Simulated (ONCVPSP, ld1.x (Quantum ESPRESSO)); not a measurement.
Hardness and transferability of assorted potentials

Generated with ld1.x 7.5 (TM, RRKJ, ultrasoft, PAW), atompaw 4.2 or ONCVPSP 4.0.1. The cutoff is in Ry: for ld1.x and atompaw files where the sum of valence levels is converged to 10 mRy in a Bessel basis, for ONCV files where the hardest occupied wave has 1 mHa per electron of residual kinetic energy. The error is the largest all-electron minus pseudo excitation energy over each file’s own four to seven test configurations (ionisations up to +4, promotions, holes and added fractions of an electron), all of which were solved. The labels leave out finer settings (local radius, basis sizes, second energies), which also bear on the numbers. Spin-polarised tests are not counted. The rows are a selection from randomly drawn settings: files with unsolved tests, undetermined cutoffs or missed reference levels are left out.

| element | potential | cutoff (Ry) | largest error (meV) | bound ghosts |
| --- | --- | --- | --- | --- |
| Sb | ONCV, PBE, scalar-relativistic, rc 1.80/1.55/1.40 (spd), local smoothed, core correction yes, reference 4p6 4d10 5s2 5p3, qcut 2.8/8.1/11.3, projectors 2/2/2 | 89 | -13 | none |
| Pt | ONCV, LDA (Perdew-Wang 92), fully relativistic, rc 1.55/1.85/1.70 (spd), local smoothed, core correction no, reference 5s2 5p6 5d9 6p1, qcut 6.6/7.6/7.6, projectors 2/2/2 | 40 | -82 | none |
| Au | RRKJ, PBE, scalar-relativistic, rc 2.35/3.85/1.30 (spd), local s, core correction yes, reference 5d10 6s1 6p0 | 100 | -1031 | none |
| Pb | TM semilocal, PBE, scalar-relativistic, rc 1.80/1.90 (sp), local s, core correction yes, reference 6s1.75 6p2.25 | 30 | -96 | none |
| Fr | ONCV, PW91, scalar-relativistic, rc 2.75/3.95/3.60 (spd), local smoothed, core correction no, reference 6s2 6p6 7s0.75 7p0.25, qcut 5.2/2.9/3.1, projectors 3/2/2 | 16 | -29 | none |

(1) Fill in the row for N: ONCV, PBE, scalar-relativistic, rc 1.10/2.05 (sp), local s, core correction yes, reference 2s2 2p2, qcut 6.1/6.7, projectors 0/2.

(2) Fill in the row for Ir: ONCV, PBE, scalar-relativistic, rc 1.75/1.45/1.60/1.70 (spdf), local smoothed, core correction yes, reference 5s2 5p6 5d7 6s1, qcut 6.8/11.5/6.4/5.8, projectors 2/2/1/2.

(3) Fill in the row for Re: ONCV, PBE, scalar-relativistic, rc 1.50/1.85/1.50 (spd), local smoothed, core correction no, reference 5s2 5p6 5d5 6s2, qcut 9.2/7.6/6.2, projectors 2/1/1.

Answers

(1) cutoff 70 Ry, largest error +1385 meV, bound ghosts: none.

(2) cutoff 79 Ry, largest error -20 meV, bound ghosts: none.

(3) cutoff 58 Ry, largest error +183 meV, bound ghosts: none.

Cost: 8 timed runs behind this took 5.4 to 12 s of wall time each (median 8 s), on one thread (processor not recorded).
